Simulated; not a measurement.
The gradient vanishes at this geometry of Si6.

```xyz
6

Si    -0.8416     0.0000    -2.8651
Si     1.2042     0.0000    -1.7521
Si    -0.9701     0.0000    -0.6621
Si     0.9701     0.0000     0.6621
Si    -1.2042     0.0000     1.7521
Si     0.8416     0.0000     2.8651
```
Charge 0, spin multiplicity 1.

### Question
Minimum or saddle, according to PBE0-D3(BJ)/def2-TZVP, restricted as run?

### Answer
First-order saddle, 53i cm⁻¹. Harmonic wavenumbers (cm⁻¹): 53i, 82, 149, 173, 271, 279 (the lowest ones). The lowest imaginary mode moves mainly Si2, Si5, Si6, Si1. Stepping along it and relaxing lowers the energy by 1.92 kJ/mol: the network is kept, and the end is three-dimensional, 9 bonds (2 Si with 2 neighbours, 2 Si with 3 neighbours, 2 Si with 4 neighbours) (that point against this one: another conformation, Si–Si–Si–Si torsions 12/13° against 0°), and the point group is then C2 (minimum). The finite-difference Hessian keeps the D3 coordination weights fixed. The multiplicity was held at 1; other spin states were not compared, and one may lie lower.
